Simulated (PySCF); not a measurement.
## Two-component Hartree-Fock for Pu(49+) (plutonium, charge +49)

Start: [Kr] 4d9; 4d3/2 filled at m_j = -3/2, -1/2, +1/2, +3/2; 4d5/2 filled at m_j = -3/2, -1/2, +1/2, +3/2, +5/2. Calculated with PySCF 2.14 in an even-tempered Gaussian basis (16 s from 7.1 bohr⁻², ratio 2.8; 14 p from 9.3 bohr⁻², ratio 2.8; 9 d from 9.3 bohr⁻², ratio 2.8; 3 f from 40 bohr⁻², ratio 3): generalised Hartree-Fock with the X2C-1e Hamiltonian and a Gaussian nucleus; one run each with spin-orbit coupling (SO) switched off, then screened by Boettger's factors.

| spinor shell | electrons | ε, spin-free (eV) | ε, screened SO (eV) | weight of nominal j (screened SO) | rms radius, screened SO (bohr) |
| --- | --- | --- | --- | --- | --- |
| 1s1/2 | 2 | -124945.9 | -124855.5 | 1.000 | 0.0148 |
| 2s1/2 | 2 | -25660.5 | -25631.6 | 1.000 | 0.0599 |
| 2p1/2 | 2 | -21640.3 | -24796.9 | 1.000 | 0.0501 |
| 2p3/2 | 4 | -21640.3 | -20535.5 | 1.000 | 0.0599 |
| 3s1/2 | 2 | -8339.0 | -8329.3 | 1.000 | 0.152 |
| 3p1/2 | 2 | -7206.4 | -7953.9 | 1.000 | 0.144 |
| 3p3/2 | 4 | -7206.4 | -6935.5 | 1.000 | 0.163 |
| 3d3/2 | 4 | -6240.4 | -6360.6 | 1.000 | 0.141 |
| 3d5/2 | 6 | -6240.4 | -6154.3 | 1.000 | 0.145 |
| 4s1/2 | 2 | -3668.5 | -3665.2 | 1.000 | 0.314 |
| 4p1/2 | 2 | -3254.2 | -3496.4 | 1.000 | 0.312 |
| 4p3/2 | 4 | -3254.2 | -3164.7 | 1.000 | 0.348 |
| 4d3/2 | 4 | -2875.7 | -2913.6 | 0.999 | 0.329 |
| 4d5/2 | 5 | -2875.7 | -2848.2 | 0.999 | 0.338 |

| quantity | spin-free | screened SO |
| --- | --- | --- |
| E (hartree) | -27894.83314 | -27994.16803 |
| M_J | 5/2 | 5/2 |
| ⟨J²⟩ | 8.750 | 8.750 |
| ⟨L²⟩ | 6.000 | 6.259 |
| ⟨S²⟩ | 0.750 | 1.010 |

Each row is a mean over spinors that exchange with the open shell spreads.

Breit and QED terms are absent; they matter most for the inner s and p1/2 levels.

Densities and radii are taken from the X2C orbitals without a picture-change correction, which distorts them close to the nucleus.

Without spin-orbit coupling the j labels of p, d and f shells carry no meaning; the spin-free column gives the mean over the occupied spinors of each nl shell.
